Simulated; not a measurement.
Pu+, configuration [Hg] 5f6 6p5.5 7s1 7p0.5 (fractional occupations, a model configuration). All-electron calculation, scalar-relativistic Kohn-Sham, BLYP, spin-polarised, spherical densities, finite nucleus; open shells are filled with parallel spins first (spin-orbit coupling, left out, can overturn this in heavy ions); Fermi nuclear charge, rms radius 5.8948 fm. Program: a radial shooting solver on a logarithmic mesh with Libxc functionals.

Normalised radial functions P(r) = r R(r), r in bohr:

r,6s up,6p up
0.003201,0.1263,0.0146
0.004444,0.1346,0.0240
0.00612,0.1309,0.0384
0.008495,0.1069,0.0603
0.01179,0.0545,0.0905
0.01637,-0.0283,0.1266
0.02254,-0.1241,0.1578
0.0313,-0.1953,0.1634
0.04344,-0.1718,0.1098
0.06031,-0.0093,-0.0204
0.08305,0.2101,-0.1748
0.1153,0.2660,-0.2197
0.16,-0.0220,-0.0238
0.2222,-0.3711,0.2698
0.306,-0.2118,0.2535
0.4247,0.3895,-0.1841
0.5896,0.4984,-0.4756
0.812,-0.2320,-0.1015
1.127,-0.9498,0.6016
1.565,-0.9027,0.8976
2.172,-0.4331,0.6540
2.991,-0.1139,0.2857
4.153,-0.0139,0.0695
5.765,-0.0006,0.0081
8.002,0.0000,0.0004
11.02,0.0000,0.0000
15.3,0.0000,0.0000

6s up: eigenvalue -58.564 eV, 5 radial nodes at r = 0.0148, 0.0611, 0.157, 0.346, 0.748 bohr, <r> = 1.41 bohr, 90 % of the charge inside 2.00 bohr. 6p up: eigenvalue -31.580 eV, 4 radial nodes at r = 0.0578, 0.164, 0.377, 0.852 bohr, <r> = 1.75 bohr, 90 % of the charge inside 2.53 bohr.

Time and hardware: the run behind this took 0.37 s (wall time) on one thread (processor not recorded).
